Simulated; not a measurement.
All-electron atom: Ti+ in [Ar] 3d2 4s1. All-electron calculation, scalar-relativistic Kohn-Sham, TASK exchange with Perdew-Wang LDA correlation, spin-polarised, spherical densities, finite nucleus; open shells are filled with parallel spins first; meta-GGA in the generalised Kohn-Sham scheme; Fermi nuclear charge, rms radius 3.5921 fm. Program: a radial shooting solver on a logarithmic mesh with Libxc functionals.

Unscreened Slater integrals over Kohn-Sham orbitals (hartree). They are taken over the spin-up orbitals.

\begin{tabular}{lr}
integral & value \\ \hline
F0(4s,4s) & 0.28862 \\
F0(4s,3d) & 0.35349 \\
G2(4s,3d) & 0.058888 \\
F0(4s,3p) & 0.36812 \\
G1(4s,3p) & 0.025569 \\
F0(4s,3s) & 0.37065 \\
G0(4s,3s) & 0.018087 \\
F0(3d,3d) & 0.62285 \\
F2(3d,3d) & 0.28202 \\
F4(3d,3d) & 0.17436 \\
F0(3d,3p) & 0.70913 \\
F2(3d,3p) & 0.32844 \\
G1(3d,3p) & 0.41020 \\
G3(3d,3p) & 0.24537 \\
F0(3d,3s) & 0.72956 \\
G2(3d,3s) & 0.30791 \\
F0(3p,3p) & 0.82904 \\
F2(3p,3p) & 0.41548 \\
F0(3p,3s) & 0.85739 \\
G1(3p,3s) & 0.56934 \\
F0(3s,3s) & 0.88892 \\
\end{tabular}

Derived for the open shells (J is the average intra-shell exchange parameter used in DFT+U). 3d: Racah B = F2/49 - 5 F4/441 = 0.003779 hartree, C = 35 F4/441 = 0.01384 hartree, C/B = 3.66, F4/F2 = 0.618, J = (F2 + F4)/14 = 0.03260 hartree.

The run behind this needed 0.21 s on one thread (processor not recorded).
